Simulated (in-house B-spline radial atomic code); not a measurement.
**Ionising Md⁷⁺ with different functionals**

Computed with an all-electron radial atomic-structure program (B-spline basis): scalar-relativistic (spin-free X2C) Hamiltonian, Fermi nucleus of rms radius 5.89206 fm, spin-polarised at highest spin, spherical fractional occupations for the functionals, and exact exchange of hybrids averaged over the configuration. The ionisation energy is the difference of two self-consistent energies, [Rn] 5f8 → [Rn] 5f7, without Breit or QED terms; ε is the level of the shell that loses the electron (its least bound occupied spin orbital). There is no spin-orbit coupling in this Hamiltonian.

| method | rung | ΔSCF (eV) | -ε(5f) (eV) |
| --- | --- | --- | --- |
| PBE0 | global hybrid | ? | ? |
| B3LYP | global hybrid | 117.85 | 110.11 |
| TPSSh | global hybrid | 117.71 | 108.75 |
| BHandHLYP | global hybrid | 117.02 | 113.11 |
| r2SCAN0 | global hybrid | 117.06 | 110.07 |
| B97-1 | global hybrid | 117.90 | 110.29 |
| HSE06 | range-separated hybrid | 117.67 | 110.16 |
| wB97X | range-separated hybrid | ? | ? |
| CAM-B3LYP | range-separated hybrid | 117.75 | 112.06 |
| LC-wPBE | range-separated hybrid | 118.00 | 113.29 |

(1) What does PBE0 give?

(2) What does wB97X give?

(3) Among the functionals, which spreads more, the ΔSCF values or the orbital energies?

(4) How do they compare with the NIST value?

## Answers

(1) ΔSCF 117.76 eV, and -ε(5f) = 110.67 eV.

(2) ΔSCF 117.65 eV, and -ε(5f) = 113.06 eV.

(3) The orbital energies: ΔSCF values span about 0.98 eV and the orbital energies 4.55 eV; here energy differences depend much less on the functional than eigenvalues do.

(4) NIST lists 115 eV ± 2.1 (tabulated theory, ground level to ground level). Errors run from +1.92 to +2.90 eV; all lie within about twice that uncertainty, so the table can't rank the methods.

Timing: 10 timed runs behind this needed 0.52 to 3.3 s of wall time each (median 0.67 s), on one thread (processor not recorded).
